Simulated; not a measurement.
Consider the cleavage of the Ge–Al bond: `[F][AlH][GeH3]` + `CCN` → `CC[NH][GeH3]` + `[F][AlH2]`.

Calculated with an electronic-structure code (gas phase, PBE0-D4/def2-TZVP geometries, no zero-point term in ΔE). CBS: MP2 limit from def2 TZ/QZ plus the TZ coupled-cluster correction, frozen cores. This one scheme is used for every species. Functionals use def2-TZVPP. For Ge outer-core shells are correlated without core-valence functions, which leaves a few kJ/mol of doubt a bond. Scalar relativity is left out up to krypton. One conformer a species, not always the lowest.

Question: Is it downhill or uphill in electronic energy at CCSD(T)/CBS, and by how much? (An estimate is asked.)

Answer: Computed: Uphill: ΔE = +28.6 kJ/mol.

Question: What do these levels give: revPBE-D4, BHLYP-D4, BHLYP, CAM-B3LYP, HF/def2-SVP, HF/def2-QZVPP? (Best estimate.)

Answer: Computed: revPBE-D4 36.3, BHLYP-D4 27.5, BHLYP 30.5, CAM-B3LYP 29.8, HF/def2-SVP 20.8, HF/def2-QZVPP 20.2 kJ/mol.

Largest T1 diagnostic among the species: 0.013.

Leaving LDA and LC-ωPBE aside and taking each functional with its dispersion term where it has one, the values, not all of them listed here, spread over 21.5 kJ/mol, from B97M-V to PBE-D4. LDA lies −3.7 kJ/mol from PBE without D4. At CCSD(T), def2-SVP lies −5.4 kJ/mol from the extrapolated value and def2-TZVPP −2.7 kJ/mol. The D4 term adds −5.5 kJ/mol with B3LYP and −3.0 kJ/mol with PBE0; it sums over pairs of atoms, weighted by their polarisabilities, and B3LYP, whose exchange is more repulsive, gets the larger term.

B3LYP here is the variant with VWN-RPA as its local correlation; programs differ in this.

Wall-clock times of runs on species here (4 to 13 atoms): revPBE-D4/def2-TZVPP single point (4 runs), 0.3 to 4.8 s each on 2 to 4 threads; PBE0-D4/def2-TZVP vibrational analysis (4 runs), 3 to 75 s each on 2 to 4 threads, plus one NVIDIA H100 GPU for one of the runs. They ran on AMD EPYC 7R13 or Arm Neoverse V2 (where recorded). Some hosts and some GPUs were shared, so the times are rough. The program was a development build.
